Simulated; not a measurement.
Results of a calculation; reference values are marked as such.
Pb4+, configuration [Xe] 4f13 5d10 6s1 (not the ground configuration). Level of theory: scalar-relativistic Kohn-Sham, PBE, spin-polarised, spherical densities, finite nucleus; open shells are filled with parallel spins first (spin-orbit coupling, left out, can overturn this in heavy ions); Fermi nuclear charge, rms radius 5.5012 fm (a radial shooting solver on a logarithmic mesh with Libxc functionals).

Normalised radial functions P(r) = r R(r), r in bohr:

| r | 5p up | 5p down | 6s down |
|---|---|---|---|
| 0.0011 | 0.0035 | 0.0035 | 0.0427 |
| 0.001479 | 0.0057 | 0.0057 | 0.0522 |
| 0.001972 | 0.0091 | 0.0091 | 0.0625 |
| 0.002652 | 0.0147 | 0.0147 | 0.0739 |
| 0.003536 | 0.0234 | 0.0234 | 0.0847 |
| 0.004755 | 0.0374 | 0.0374 | 0.0937 |
| 0.006393 | 0.0589 | 0.0589 | 0.0978 |
| 0.008526 | 0.0900 | 0.0899 | 0.0928 |
| 0.01146 | 0.1349 | 0.1348 | 0.0736 |
| 0.01529 | 0.1919 | 0.1917 | 0.0368 |
| 0.02056 | 0.2583 | 0.2581 | -0.0203 |
| 0.02742 | 0.3137 | 0.3134 | -0.0859 |
| 0.03686 | 0.3263 | 0.3260 | -0.1399 |
| 0.04956 | 0.2451 | 0.2448 | -0.1418 |
| 0.0661 | 0.0438 | 0.0438 | -0.0617 |
| 0.08887 | -0.2473 | -0.2471 | 0.0892 |
| 0.1185 | -0.4513 | -0.4509 | 0.2056 |
| 0.1594 | -0.3449 | -0.3446 | 0.1516 |
| 0.2125 | 0.1209 | 0.1208 | -0.0891 |
| 0.2858 | 0.6118 | 0.6113 | -0.2958 |
| 0.3842 | 0.5400 | 0.5401 | -0.1591 |
| 0.5124 | -0.1784 | -0.1771 | 0.2412 |
| 0.6889 | -0.9856 | -0.9844 | 0.4555 |
| 0.9189 | -1.2056 | -1.2067 | 0.1502 |
| 1.235 | -0.8401 | -0.8410 | -0.4596 |
| 1.648 | -0.3713 | -0.3698 | -0.8325 |
| 2.215 | -0.0957 | -0.0947 | -0.7478 |
| 2.978 | -0.0130 | -0.0128 | -0.3942 |
| 3.972 | -0.0008 | -0.0008 | -0.1194 |
| 5.341 | 0.0000 | 0.0000 | -0.0171 |

5p up: eigenvalue -135.29 eV, 3 radial nodes at r = 0.0693, 0.200, 0.483 bohr, <r> = 0.957 bohr, 90 % of the charge inside 1.38 bohr. 5p down: eigenvalue -134.86 eV, 3 radial nodes at r = 0.0693, 0.200, 0.483 bohr, <r> = 0.956 bohr, 90 % of the charge inside 1.37 bohr. 6s down (empty): eigenvalue -49.749 eV, 5 radial nodes at r = 0.0187, 0.0753, 0.194, 0.434, 0.992 bohr, <r> = 1.97 bohr, 90 % of the charge inside 2.80 bohr.

Time and hardware: the calculation behind this took 0.22 s of wall time on one thread (processor not recorded).
